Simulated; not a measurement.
Reactions of H10N2Si3, SMILES `N[Si](N)([SiH3])[SiH3]`.

Calculated with an electronic-structure code (gas phase, PBE0-D4/def2-TZVP geometries, no zero-point term in ΔE). CCSD(T)/CBS adds triple-zeta CCSD(T) − MP2 to the extrapolated MP2 energy (def2 sets, frozen cores). This one scheme is used for every species. Functionals use def2-TZVPP. B3LYP here is the variant with VWN-RPA as its local correlation; programs differ in this. For Ge outer-core shells are correlated without core-valence functions, which leaves a few kJ/mol of doubt a bond. Scalar relativity is left out up to krypton. One conformer a species, not always the lowest.

```tsv
reaction	B3LYP-D4 (kJ/mol)	HF/CBS(def2) (kJ/mol)
`N[Si](N)([SiH3])[SiH3]` + `C=[CH][Ge]([F])([F])[F]` → `C=C[Si](N)([SiH3])[SiH3]` + `[NH2][Ge]([F])([F])[F]`	31	29
`N[Si](N)([SiH3])[SiH3]` + H₂ → `N[SiH]([SiH3])[SiH3]` + NH₃	35	15
`N[Si](N)([SiH3])[SiH3]` + `C1N[SiH2][SiH2]1` → `[SiH3][SiH]1NC[SiH2]1` + `N[SiH](N)[SiH3]`	-6	-10
`N[Si](N)([SiH3])[SiH3]` + CH₃SH → `N[SiH]([SiH3])[SiH3]` + `NCS`	131	129
`N[Si](N)([SiH3])[SiH3]` + `CO[Si]O` → `O[Si]O[SiH3]` + `C[Si](N)(N)[SiH3]`	-196	-221
`N[Si](N)([SiH3])[SiH3]` + `C[SiH2]N` → `C[SiH2]N[SiH3]` + `N[SiH](N)[SiH3]`	-57	-83
`N[Si](N)([SiH3])[SiH3]` + `COB(N)O` → `COB(N)O[SiH3]` + `N[SiH](N)[SiH3]`	-91	-127
`N[Si](N)([SiH3])[SiH3]` + `[BH2][GeH2][OH]` → `[BH2][GeH2][SiH3]` + `N[Si](N)(O)[SiH3]`	-123	-126
`N[Si](N)([SiH3])[SiH3]` + `C[SiH](O)O` → `C[SiH](O)O[SiH3]` + `N[SiH](N)[SiH3]`	-107	-145
`N[Si](N)([SiH3])[SiH3]` + `CO[SiH3]` → disiloxane + `C[Si](N)(N)[SiH3]`	-201	-228
```

Give the CCSD(T)/CBS values in the same order. (Best estimate.)

The program gave: 30, 33, -7, 132, -205, -60, -92, -129, -108, -211 kJ/mol.

Largest T1 diagnostic: 0.014, for `O[Si]O[SiH3]`.

Wall-clock times of runs on species here (2 to 17 atoms): PBE0-D4/def2-TZVPP single point (26 runs), 0.05 to 5.5 s each on 2 to 4 threads, plus one NVIDIA H100 GPU for 6 of the runs; PBE0-D4/def2-TZVP vibrational analysis (19 runs), 0.15 s to 3 min each on 2 to 4 threads. They ran on various AMD EPYC, Arm Neoverse and Intel Xeon processors (where recorded). Some hosts and some GPUs were shared, and the program was a development build.
